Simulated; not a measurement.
Species: Rn4+. Configuration: [Xe] 4f14 5d10 6s1.5 6p2 7s0.5 (fractional occupations, a model configuration).

Calculated with a radial shooting solver on a logarithmic mesh with Libxc functionals: scalar-relativistic Kohn-Sham, RPBE, spin-polarised, spherical densities, finite nucleus; open shells are filled with parallel spins first (spin-orbit coupling, left out, can overturn this in heavy ions); Fermi nuclear charge, rms radius 5.6915 fm.

Energy parts (eV):
part                       energy
total                  -640656.33
kinetic                 734126.80
electron-nucleus      -1603078.26
Hartree                 239685.65
exchange-correlation    -11390.52

Orbitals (lengths in bohr, moments of r in powers of bohr; <r^-3> diverges for s and p1/2):
1s up: occ. 1; eigenvalue (eV) -98602.42; <r> 0.01504; <r^4> 2.784e-07
1s down: occ. 1; eigenvalue (eV) -98602.33; <r> 0.01504; <r^4> 2.784e-07
2s up: occ. 1; eigenvalue (eV) -17995.88; <r> 0.06326; <r^4> 0.00003935
2s down: occ. 1; eigenvalue (eV) -17995.84; <r> 0.06326; <r^4> 0.00003935
2p up: occ. 3; eigenvalue (eV) -15272.69; <r> 0.05800; <r^-3> 35840; <r^4> 0.00003376
2p down: occ. 3; eigenvalue (eV) -15272.63; <r> 0.05800; <r^-3> 35840; <r^4> 0.00003376
3s up: occ. 1; eigenvalue (eV) -4449.250; <r> 0.1632; <r^4> 0.001399
3s down: occ. 1; eigenvalue (eV) -4449.194; <r> 0.1632; <r^4> 0.001399
3p up: occ. 3; eigenvalue (eV) -3678.793; <r> 0.1660; <r^-3> 8469; <r^4> 0.001599
3p down: occ. 3; eigenvalue (eV) -3678.732; <r> 0.1660; <r^-3> 8469; <r^4> 0.001598
3d up: occ. 5; eigenvalue (eV) -2939.149; <r> 0.1506; <r^-3> 995.1; <r^4> 0.001228
3d down: occ. 5; eigenvalue (eV) -2939.092; <r> 0.1506; <r^-3> 995.1; <r^4> 0.001228
4s up: occ. 1; eigenvalue (eV) -1096.474; <r> 0.3567; <r^4> 0.02955
4s down: occ. 1; eigenvalue (eV) -1096.383; <r> 0.3567; <r^4> 0.02954
4p up: occ. 3; eigenvalue (eV) -844.0867; <r> 0.3816; <r^-3> 2141; <r^4> 0.04008
4p down: occ. 3; eigenvalue (eV) -843.9875; <r> 0.3816; <r^-3> 2141; <r^4> 0.04007
4d up: occ. 5; eigenvalue (eV) -566.3264; <r> 0.3987; <r^-3> 225.5; <r^4> 0.05221
4d down: occ. 5; eigenvalue (eV) -566.2134; <r> 0.3986; <r^-3> 225.5; <r^4> 0.05218
4f up: occ. 7; eigenvalue (eV) -263.6027; <r> 0.4070; <r^-3> 48.01; <r^4> 0.07174
4f down: occ. 7; eigenvalue (eV) -263.4788; <r> 0.4069; <r^-3> 48.02; <r^4> 0.07167
5s up: occ. 1; eigenvalue (eV) -248.0395; <r> 0.7687; <r^4> 0.6188
5s down: occ. 1; eigenvalue (eV) -247.7961; <r> 0.7685; <r^4> 0.6171
5p up: occ. 3; eigenvalue (eV) -174.3204; <r> 0.8696; <r^-3> 446.3; <r^4> 1.048
5p down: occ. 3; eigenvalue (eV) -174.0511; <r> 0.8682; <r^-3> 447.0; <r^4> 1.036
5d up: occ. 5; eigenvalue (eV) -92.4932; <r> 1.066; <r^-3> 34.96; <r^4> 2.611
5d down: occ. 5; eigenvalue (eV) -91.8620; <r> 1.057; <r^-3> 35.51; <r^4> 2.500
6s up: occ. 1; eigenvalue (eV) -65.0158; <r> 1.733; <r^4> 15.68
6s down: occ. 0.5; eigenvalue (eV) -62.4818; <r> 1.727; <r^4> 15.69
6p up: occ. 2; eigenvalue (eV) -47.5764; <r> 2.057; <r^-3> 74.97; <r^4> 31.40
6p down: occ. 0; eigenvalue (eV) -44.9480; <r> 2.075; <r^-3> 73.91; <r^4> 32.82
6d up: occ. 0; eigenvalue (eV) -28.8316; <r> 2.760; <r^-3> 5.210; <r^4> 105.1
7s up: occ. 0.5; eigenvalue (eV) -27.0011; <r> 3.494; <r^4> 249.9
6d down: occ. 0; eigenvalue (eV) -26.8322; <r> 2.796; <r^-3> 4.740; <r^4> 108.8
7p up: occ. 0; eigenvalue (eV) -21.5291; <r> 4.130; <r^-3> 21.26; <r^4> 482.1

The highest occupied level is 7s up at -27.001 eV. The configuration is held as typed, so some empty levels lie below it. The electron density at the nucleus is 4.097e+06 e/bohr^3 (large components only). The density falls to 0.001 e/bohr^3 at r = 4.04 bohr. Spin moment in Bohr magnetons: 3. The spin density at the nucleus is 414.6 e/bohr^3 (1s -0.4, 2s 1.0, 3s 0.8, 4s 0.2, 5s 1.6, 6s 320.6, 7s 90.7). Summed over all electrons, <r^2> = 46.84 bohr^2, which gives a Langevin (diamagnetic) susceptibility term of -37.1 x 10^-6 cm^3/mol.

Time and hardware: the run behind this took 0.35 s of wall time on one thread (processor not recorded).
